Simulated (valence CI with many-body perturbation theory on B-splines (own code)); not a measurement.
Values are calculated unless marked as measured or tabulated.
# A CI+MBPT run for Rg XLVIII

Level of theory: relativistic CI+MBPT: four valence electrons over a frozen Dirac-Fock core [Kr] 4d10 4f14, a basis of 6 s, 6 p, 5 d, 3 f, 1 g functions for each j, with the two-electron term Σ2, the three-electron term Σ3, Breit, model QED; selected single and double excitations, second order for the rest, scaled by the run's own slope (own B-spline code, finite nucleus).

Command, and the settings that its task file holds:

```sh
python run_cv.py task.json out
```

```
atom Rg  Z=111  mass_number=282  rms_radius_fm=6.0522
core [Kr] 4d10 4f14
valence 5s2 5p2
avg = 1
basis = S
breit = 1
cap = 10000
capref = 1200
cscale = 1
de = 0.0
dress = 0
eps = 2e-08
extrap = 1
h = 0.27
hh = 1
l2 = 3
lcore = 6
maxit = 60
n2 = 5
natural = 1
nlev = 21
nno = [3, 3, 3, 2, 1]
nroot = 26
nsp = [3, 3, 2, 1, 0]
pt2 = 1
qed = 1
rpa = 1
s1 = 0
s2 = 1
s3 = 1
screen = 1
tol = 2e-05
whole = 1
```

It took 65 s on 1 thread of Intel(R) Xeon(R) Platinum 8375C CPU @ 2.90GHz (Ice Lake) (shared host).

Log. The first blocks belong to the next ion, which gives the ionisation energy. Fields: 2J, parity (1 odd), roots, reference size, generating configurations, candidates as configurations/state functions, variational space P, stored matrix elements, Davidson steps; e2 is the range of second-order energies in hartree. The first line gives the box (bohr), its intervals, the orbitals and the steps of their self-consistent field. Window is the range of levels sought, series limit the energy at which the first omitted orbital would enter, core excitation an estimate of the first excitation out of the core, left out the lowest levels not solved, and shifts from estimates the range by which levels moved from their first estimate, all in cm⁻¹.

```
rmax 3.1 intervals 56 orbitals 36 references ['5s2 5p2', '5s 5p3', '5s2 5p 5d', '5s2 5p 5f', '5s 5p2 5d'] scf 4 t 1.7
2J=1 par=1 roots 2 ref 34 generators 3 cand 896/1311 P 552/811 nnz 0 it 0
2J=1 par=1 roots 2 ref 34 generators 7 cand 818/1236 P 660/965 nnz 0 it 0
   second order: generators 10 cand 902/1383 e2 -0.00000 -0.00000
reference levels 492, estimated 13, window 2999445 1/cm; series limit 7105582, core excitation 3749306
2J=0 par=0 roots 2 ref 27 generators 5 cand 1837/2946 P 798/1119 nnz 0 it 0
2J=0 par=0 roots 2 ref 27 generators 8 cand 2382/3987 P 1053/1523 nnz 0 it 4
   second order: generators 12 cand 3959/7351 e2 -0.00002 -0.00001
2J=2 par=0 roots 2 ref 45 generators 3 cand 1258/4681 P 1001/2968 nnz 1.3e+06 it 4
2J=2 par=0 roots 2 ref 45 generators 5 cand 2597/11587 P 1213/3660 nnz 1.8e+06 it 4
   second order: generators 12 cand 3406/15451 e2 -0.00002 -0.00002
2J=4 par=0 roots 2 ref 63 generators 4 cand 1657/7635 P 1142/3576 nnz 1.8e+06 it 4
2J=4 par=0 roots 2 ref 63 generators 10 cand 2955/16166 P 1346/4448 nnz 2.5e+06 it 5
   second order: generators 16 cand 4014/24826 e2 -0.00003 -0.00002
2J=4 par=1 roots 2 ref 71 generators 4 cand 1950/8101 P 1062/3595 nnz 1.7e+06 it 4
2J=4 par=1 roots 2 ref 71 generators 10 cand 3255/17975 P 1443/4896 nnz 2.8e+06 it 5
   second order: generators 14 cand 3810/23135 e2 -0.00002 -0.00002
2J=2 par=1 roots 2 ref 60 generators 3 cand 1155/3562 P 1121/3069 nnz 1.3e+06 it 4
2J=2 par=1 roots 2 ref 60 generators 11 cand 3561/16136 P 1385/3946 nnz 1.9e+06 it 5
   second order: generators 15 cand 4204/19974 e2 -0.00002 -0.00002
left out: unestimated 4642776, estimated 3763521, shifts from estimates -10 to 12
operators 6.5
```

The Davidson iterations converged. The settings are bad on purpose, so the numbers may not be properties of the ion.

The last digits are not significant, and no measured levels were compared; by estimate large intervals hold to a few tenths of a per cent, small ones and those within an open d or f shell to about a per cent. The list stops below the first excitations out of the core. The start configuration was taken from a lighter ion of the sequence.

| Property | Result |
| --- | --- |
| Valence energy | -344.4196 hartree |
| Ionisation energy | 2210.4 eV |
| Reference configurations for the orbitals | 5s2 5p2, 5s 5p3, 5s2 5p 5d, 5s2 5p 5f, 5s 5p2 5d |
| Radial orbitals | 36 |
| Box radius | 3.111 bohr |
| Largest variational space | 4896 |
| Lowest levels | (5s^2 5p1/2^2) J=0 0, (5s^2 5p1/2 5p3/2) J=1 2011900, (5s^2 5p1/2 5p3/2) J=2 2039700, (5s 5p1/2^2 5p3/2) J=2 2899600, (5s 5p1/2^2 5p3/2) J=1 2993300 cm⁻¹ |

Levels are named by their leading jj configuration (3d3/2^4 stands for four electrons in 3d with j = 3/2), which in mixed levels can hold well under half, so a name can repeat and another be missing.
